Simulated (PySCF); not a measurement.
Species: C4H6F3OP.
Cartesian coordinates in Å at the GFN2-xTB level; atoms count from 1:
```xyz
15
C4H6F3OP angstrom
O      1.189    0.179   -2.161
P      0.562    0.048   -0.851
C      1.803   -0.560    0.442
F      2.824    0.294    0.542
F      2.293   -1.749    0.086
F      1.285   -0.701    1.669
C     -0.997   -0.870   -0.489
C     -1.434    0.270    0.459
C     -0.428    1.350    0.002
H     -0.943   -1.862   -0.047
H     -1.602   -0.916   -1.394
H     -2.476    0.563    0.342
H     -1.266   -0.003    1.500
H      0.032    1.938    0.793
H     -0.848    2.026   -0.744
```

The calculation used TDDFT B3LYP/def2-SVPD, vertical, gas phase, core orbitals frozen in the response (PySCF).

Kohn–Sham orbitals with the atoms that hold most of them (Löwdin shares over 4%, at most four atoms; ? is withheld):

| orbital | ε (eV) | atoms |
| --- | --- | --- |
| LUMO+2 | 0.29 | P2 14%, O1 10%, C7 10%, C9 10% |
| LUMO+1 | 0.09 | P2 12%, C9 12%, C7 12%, H14 10% |
| LUMO | ? | H12 16%, C8 15%, P2 11%, H15 9% |
| HOMO | -8.18 | ? |
| HOMO-1 | -8.24 | ? |
| HOMO-2 | -10.02 | C8 18%, O1 14%, C7 10%, C9 10% |
| HOMO-3 | -10.23 | O1 43%, C8 14%, P2 12%, C7 8% |

(1) Give the leading atoms of the HOMO-1.

(2) Which atoms hold the HOMO, and with what shares?

(3) What is the LUMO energy, and the HOMO–LUMO gap?

Results:

(1) O1 (bonded to P) 54%; P2 (bonded to 3 C and O) 16%; C7 (bonded to C, P and 2 H) 12%; C9 (bonded to C, P and 2 H) 12%. By element: oxygen 54%, carbon 23% or more, phosphorus 16%.

(2) O1 (bonded to P) 50%; P2 (bonded to 3 C and O) 13%; C3 (bonded to 3 F and P) 10%; C9 (bonded to C, P and 2 H) 5%. By element: oxygen 50%, carbon 15% or more, phosphorus 13%.

(3) ε(LUMO) = 0.02 eV; the gap is 8.19 eV (0.3011 hartree).

The HOMO–LUMO gap is 8.19 eV. Where does the response calculation put the lowest singlet, and from which orbitals?

S1 is at 7.04 eV (f = 0.0040), 1.15 eV below the gap, made of HOMO→LUMO (52%), HOMO→LUMO+1 (43%). 

Next come S2 at 7.10 eV (f 0.0063), HOMO-1→LUMO (55%), HOMO-1→LUMO+1 (40%); S3 at 7.33 eV (f 0.0022), HOMO→LUMO+2 (90%); S4 at 7.44 eV (f 0.0063), HOMO→LUMO+1 (47%), HOMO→LUMO (44%); S5 at 7.46 eV (f 0.030), HOMO-1→LUMO+1 (56%), HOMO-1→LUMO (37%).

One conformer stands for the species.

Timing: the TDDFT B3LYP/def2-SVPD run behind this (15 atoms in its input) took 2.1 min of wall time on one thread (processor not recorded).
